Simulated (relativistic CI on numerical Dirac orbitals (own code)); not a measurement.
**Slater and spin-orbit integrals, Ac32+**

Computed by Dirac-Coulomb-Breit CI, KLI orbitals optimised for each configuration, model QED (radiative potential, 1s self-energy scaled to tabulated hydrogen-like ionisation energies), unscaled Slater integrals (own radial code, finite nucleus).

Slater integrals F^k, G^k are unscaled and averaged over j, outside the closed core [Ar] 3d10; ζ comes from projecting the Hamiltonian with its Breit term on Σ l·s of the shell.

- 4s2 4p6 4d10 4f11: F^2(4f,4f) = 299130, F^4(4f,4f) = 194440, F^6(4f,4f) = 142010, ζ(4f) = 22246 cm⁻¹; <r>(4f) = 0.3484, <r^2>(4f) = 0.1397 (bohr units).
- 4s2 4p6 4d10 4f10 5s: F^2(4f,4f) = 301700, F^4(4f,4f) = 196220, F^6(4f,4f) = 143350, ζ(4f) = 22669, G^3(4f,5s) = 42653 cm⁻¹; <r>(4f) = 0.3459, <r^2>(4f) = 0.1376, <r>(5s) = 0.6228, <r^2>(5s) = 0.4324 (bohr units).
- 4s2 4p6 4d9 4f12: ζ(4d) = 122580, F^2(4f,4f) = 298710, F^4(4f,4f) = 194150, F^6(4f,4f) = 141790, F^2(4d,4f) = 276200, F^4(4d,4f) = 179560, G^1(4d,4f) = 295720, G^3(4d,4f) = 199430, G^5(4d,4f) = 145160, ζ(4f) = 22089 cm⁻¹; <r>(4d) = 0.3614, <r^2>(4d) = 0.1497, <r>(4f) = 0.3488, <r^2>(4f) = 0.14 (bohr units).

Averages of the first 10 configurations, taken without configuration mixing, which lowers the lowest level and can move excited configurations by several eV; other configurations of the list can lie among them:

```tsv
Configuration	Parity	States	Average energy above the lowest level (eV)
4s2 4p6 4d10 4f11	odd	364	20.9
4s2 4p6 4d10 4f10 5s	even	2002	196.8
4s2 4p6 4d9 4f12	even	910	362.1
4s2 4p6 4d10 4f9 5s2	odd	2002	385.1
4s2 4p6 4d10 4f10 5p	odd	6006	305.5
4s2 4p6 4d8 4f13	odd	630	706.1
4s2 4p5 4d10 4f12	odd	546	700.3
4s2 4p6 4d10 4f10 5d	even	10010	436.8
4s 4p6 4d10 4f12	even	182	988.5
4s2 4p4 4d10 4f13	odd	210	1380.4
```

Run time: the calculation behind this took 2.5 s (wall time) on one thread (processor not recorded).
